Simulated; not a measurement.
Reactions of GeH₁₂Si₄, SMILES `[SiH3][SiH2][GeH2][SiH2][SiH3]`.

Program: an electronic-structure code. Geometries: PBE0-D4/def2-TZVP. ΔE: electronic, gas phase. CCSD(T)/CBS is the MP2 limit (def2-TZVPP, def2-QZVPP) plus CCSD(T) − MP2 in def2-TZVPP, frozen cores. This one scheme is used for every species. Elements past krypton have def2 core potentials. For Ge, Te outer-core shells are correlated without core-valence functions, which leaves a few kJ/mol of doubt a bond. Scalar relativity is left out up to krypton. One conformer a species, not always the lowest.

Task: Order these by ΔE at CCSD(T)/CBS, lowest first. (Best estimate.)
A. `[SiH3][SiH2][GeH2][SiH2][SiH3]` + H₂Te → `[SiH3][SiH2][TeH]` + `[SiH3][SiH2][GeH3]`
B. `[SiH3][SiH2][GeH2][SiH2][SiH3]` → `[SiH3][Ge]([SiH3])([SiH3])[SiH3]`
C. `[SiH3][SiH2][GeH2][SiH2][SiH3]` + `[F][GeH2][SiH2][SiH3]` → `[SiH3][SiH2][GeH2][GeH2][SiH2][SiH3]` + `F[SiH2][SiH3]`
D. `[SiH3][SiH2][GeH2][SiH2][SiH3]` + `O[SiH2]S` → `[SiH3][SiH2]O[SiH2]S` + `[SiH3][SiH2][GeH3]`
E. `[SiH3][SiH2][GeH2][SiH2][SiH3]` + `[SiH3][SiH3]` → `[SiH3][SiH2][SiH2][SiH3]` + `[SiH3][SiH2][GeH3]`
F. `[SiH3][SiH2][GeH2][SiH2][SiH3]` + `[SiH3][SiH2][GeH3]` → `[SiH3][SiH2][GeH2][GeH2][SiH2][SiH3]` + `[SiH3][SiH3]`
G. `[SiH3][SiH2][GeH2][SiH2][SiH3]` + `N=CO` → `N=C(O)[SiH2][SiH3]` + `[SiH3][SiH2][GeH3]`

Result: C (-89.4 kJ/mol), D (-62.9 kJ/mol), B (-44.8 kJ/mol), A (-32.3 kJ/mol), F (-18.0 kJ/mol), E (+18.1 kJ/mol), G (+43.2 kJ/mol).

Largest T1 diagnostic: 0.015, for `N=C(O)[SiH2][SiH3]`.

Wall-clock times of runs on species here (3 to 20 atoms): PBE0-D4/def2-TZVPP single point (14 runs), 0.25 to 6 s each on 2 to 6 threads, plus one NVIDIA H100 GPU for 3 of the runs; CCSD(T)/def2-QZVPP single point (2 runs), 3 s to 9.2 min each on 2 threads. They ran on various AMD EPYC and Arm Neoverse processors (where recorded). Some hosts and some GPUs were shared, so the times are rough. The program was a development build.
